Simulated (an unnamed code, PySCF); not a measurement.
Energy difference R1 + R2 → P1, each structure at its B3LYP-D3(BJ)/def2-TZVP stationary point, reached from a drawn start (curvature not checked).
R1, H2O3Ti (SMILES [O]=[Ti]([OH])[OH]) (charge 0, multiplicity 1):
```xyz
6

Ti     0.37275    -0.11105     0.00000
O      1.98589    -0.23411     0.00000
O     -0.35767     1.56930     0.00000
H      0.02713     2.44962     0.00000
O     -0.55253    -1.70524     0.00000
H     -1.47557    -1.96863     0.00000
```
P1: H4O4Ti (SMILES [OH][Ti]([OH])([OH])[OH]), charge 0, multiplicity 1.
R2, H2O (SMILES O) (charge 0, multiplicity 1):
```xyz
3

O      0.00000     0.00000     0.38961
H      0.00000     0.76499    -0.19486
H      0.00000    -0.76499    -0.19486
```

P less R. No zero-point or thermal terms; no spin–orbit coupling. One arrangement of each flexible species, with no search for the lowest. R1 was started planar and stayed planar, so a bent form may lie lower.

CCSD(T) correlates only the electrons outside the noble-gas cores. On Ti this freezes 3s and 3p too, which can shift reaction energies noticeably.

Codes used: unnamed code (Gaussian orbitals); PySCF for the D3/D4 terms. Each number belongs to the level named beside it.

Total energies in hartree:

```csv
structure,PBE/def2-TZVPP,B3LYP-D3(BJ)/def2-TZVPP,CCSD(T)/def2-TZVPP
R1,-1076.165449,-1076.623445,-1075.310388
P1,-1152.623711,-1153.174982,-1151.720364
R2,-76.380147,-76.467236,-76.336963
```

Problem. Work out the reaction energy at each level in kcal/mol (1 hartree = 627.50947 kcal/mol), and say how far PBE/def2-TZVPP lies from CCSD(T)/def2-TZVPP.

Solution. 
- PBE/def2-TZVPP: (-1152.623711) − (-1076.165449) − (-76.380147) = -0.078115 hartree = -49.02 kcal/mol
- B3LYP-D3(BJ)/def2-TZVPP: (-1153.174982) − (-1076.623445) − (-76.467236) = -0.084301 hartree = -52.90 kcal/mol
- CCSD(T)/def2-TZVPP: (-1151.720364) − (-1075.310388) − (-76.336963) = -0.073013 hartree = -45.82 kcal/mol
PBE/def2-TZVPP less CCSD(T)/def2-TZVPP: -3.20 kcal/mol. CCSD(T)/def2-TZVPP is the level counted from, the highest shown, and no exact or measured value.

The unnamed code is a program for electronic structure.
